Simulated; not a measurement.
Reactions of `C[NH][AlH2]`.

Program: an electronic-structure code. Geometries: PBE0-D4/def2-TZVP. ΔE: electronic, gas phase. CCSD(T)/CBS is the MP2 limit (def2-TZVPP, def2-QZVPP) plus CCSD(T) − MP2 in def2-TZVPP, frozen cores. This one scheme is used for every species. Double bonds are as drawn, so ΔE can hold a change between cis and trans. Functionals use def2-TZVPP. Elements past krypton have def2 core potentials. For Br, Ge, In outer-core shells are correlated without core-valence functions, which leaves a few kJ/mol of doubt a bond. Scalar relativity is left out up to krypton. Each species was taken in one conformer, which may not be the lowest. Close contacts that the SMILES don't draw, and that count in the energies: Al···S 2.52 Å in `C[SiH](S)[SiH2][AlH2]`.

```json
{"reaction": "`C[NH][AlH2]` + `O=CO[SiH2]F` → `C[NH][AlH][F]` + `O=CO[SiH3]`", "PBE0-D4 (kcal/mol)": "-10.6", "CCSD(T)/CBS(def2) (kcal/mol)": "-10.9"}
{"reaction": "`C[NH][AlH2]` + `C#C[SiH2]C[SiH3]` → `[AlH2][SiH2]C[SiH3]` + `C#CNC`", "PBE0-D4 (kcal/mol)": "33.7", "CCSD(T)/CBS(def2) (kcal/mol)": "43.0"}
{"reaction": "`C[NH][AlH2]` + `F[SiH2][GeH3]` → `F[SiH]([AlH2])[GeH3]` + CH₃NH₂", "PBE0-D4 (kcal/mol)": "20.7", "CCSD(T)/CBS(def2) (kcal/mol)": "24.2"}
{"reaction": "`C[NH][AlH2]` + `[SiH3]S` → `[AlH2][S][SiH3]` + CH₃NH₂", "PBE0-D4 (kcal/mol)": "-8.0", "CCSD(T)/CBS(def2) (kcal/mol)": "-7.0"}
{"reaction": "`C[NH][AlH2]` + `NBO` → `OB[NH][AlH2]` + CH₃NH₂", "PBE0-D4 (kcal/mol)": "3.4", "CCSD(T)/CBS(def2) (kcal/mol)": "2.8"}
{"reaction": "`C[NH][AlH2]` + `C[SiH](S)[SiH2][AlH2]` → `C[NH][AlH][SH]` + `C[SiH2][SiH2][AlH2]`", "PBE0-D4 (kcal/mol)": "0.1", "CCSD(T)/CBS(def2) (kcal/mol)": "-2.2"}
{"reaction": "`C[NH][AlH2]` + `[Cl][InH2]` → `[AlH2][InH][Cl]` + CH₃NH₂", "PBE0-D4 (kcal/mol)": "9.2", "CCSD(T)/CBS(def2) (kcal/mol)": "10.8"}
{"reaction": "`C[NH][AlH2]` + `CC(O)O` → `CC(O)[O][AlH2]` + CH₃NH₂", "PBE0-D4 (kcal/mol)": "-7.9", "CCSD(T)/CBS(def2) (kcal/mol)": "-8.6"}
{"reaction": "`C[NH][AlH2]` + `ClCBr` → `CC(Cl)Br` + `[NH2][AlH2]`", "PBE0-D4 (kcal/mol)": "-13.4", "CCSD(T)/CBS(def2) (kcal/mol)": "-14.8"}
{"reaction": "`C[NH][AlH2]` + `OC/C=C/Cl` → `[AlH2]/[CH]=C/Cl` + `CNCO`", "PBE0-D4 (kcal/mol)": "20.1", "CCSD(T)/CBS(def2) (kcal/mol)": "21.3"}
```

Largest T1 diagnostic: 0.016, for `O=CO[SiH3]`.

Wall times of runs on species here (4 to 14 atoms): PBE0-D4/def2-TZVPP single point (27 runs), 0.8 to 7.5 s each on 2 to 4 threads; CCSD(T)/def2-QZVPP single point (3 runs), 6.5 to 77 s each on 2 to 4 threads, plus one NVIDIA H100 GPU for one of the runs; MP2/def2-QZVPP single point (24 runs), 4.7 to 47 s each on 2 to 4 threads; PBE0-D4/def2-TZVP relaxation (27 runs), 4 to 98 s each on 2 to 4 threads; CCSD(T)/def2-TZVPP single point (27 runs), 2 s to 14 min each on 2 to 4 threads; PBE0-D4/def2-TZVP vibrational analysis (23 runs), 5.5 s to 5.3 min each on 2 to 4 threads. They ran on various AMD EPYC, Arm Neoverse and Intel Xeon processors (where recorded). Some hosts and some GPUs were shared with other jobs. The program was a development build.
